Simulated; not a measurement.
CH15N6NiS²⁺, that is [Ni(NCS)(NH3)5]+ with one electron fewer. Charge 2, multiplicity 4. Geometry PBE-D4/def2-SVP, that of the charge +1 triplet; atoms count from 1.

Cartesian coordinates in Å:
```
Ni -0.0072 0.0848 0.1277
N -1.4223 -1.3074 -0.5281
C -1.2427 -1.8943 -1.5728
S -0.9031 -2.6153 -2.9754
N 1.3430 1.5408 0.9360
H 1.6359 2.2665 0.2648
H 2.2221 1.1419 1.2978
H 0.9397 2.0589 1.7305
N 1.1967 -0.1458 -1.6408
H 1.2657 0.6721 -2.2646
H 0.7624 -0.8918 -2.2284
H 2.1730 -0.4468 -1.5037
N -1.3418 0.1675 1.8303
H -1.0430 -0.1818 2.7524
H -1.9999 -0.5336 1.4473
H -1.8971 1.0127 2.0277
N 0.9644 -1.6116 1.0142
H 0.2331 -2.3240 0.8553
H 1.1787 -1.6335 2.0221
H 1.8065 -1.9814 0.5491
N -1.2499 1.5134 -0.8782
H -2.0429 0.8950 -1.1170
H -0.9237 1.8972 -1.7773
H -1.6475 2.3163 -0.3690
```

Question: Estimate the Mulliken populations from the PBE0/def2-TZVP orbitals of the program.

Answer: 
| atom | charge (e) | spin (α − β) | d electrons |
| --- | --- | --- | --- |
| Ni1 | 0.53 | 1.64 | 8.44 |
| N2 | -0.17 | 0.40 | – |
| C3 | 0.10 | -0.17 | – |
| S4 | 0.27 | 0.80 | – |
| N5 | -0.60 | 0.07 | – |
| H6 | 0.29 | 0.00 | – |
| H7 | 0.29 | 0.00 | – |
| H8 | 0.30 | 0.00 | – |
| N9 | -0.61 | 0.06 | – |
| H10 | 0.30 | 0.00 | – |
| H11 | 0.24 | 0.00 | – |
| H12 | 0.30 | 0.00 | – |
| N13 | -0.63 | 0.07 | – |
| H14 | 0.29 | 0.00 | – |
| H15 | 0.30 | 0.00 | – |
| H16 | 0.29 | 0.00 | – |
| N17 | -0.64 | 0.07 | – |
| H18 | 0.29 | 0.00 | – |
| H19 | 0.30 | 0.00 | – |
| H20 | 0.29 | 0.00 | – |
| N21 | -0.63 | 0.07 | – |
| H22 | 0.29 | 0.00 | – |
| H23 | 0.29 | 0.00 | – |
| H24 | 0.30 | 0.00 | – |
Mulliken values depend strongly on the basis.

Question: Where does the spin sit?

Answer: Summed by element: Ni 1.64, N 0.75, C -0.17, S 0.80, H -0.02, of 3 unpaired in all. Largest on single atoms: Ni1 1.64, S4 0.80, N2 0.40.

Question: And the Mayer bond orders between heavy atoms (over 0.3)?

Answer: Ni1–N2 0.31 (2.09 Å); Ni1–N5 0.46 (2.14 Å); Ni1–N9 0.40 (2.15 Å); Ni1–N13 0.41 (2.16 Å); Ni1–N17 0.40 (2.15 Å); Ni1–N21 0.41 (2.14 Å); N2–C3 2.26 (1.21 Å); C3–S4 1.66 (1.61 Å).
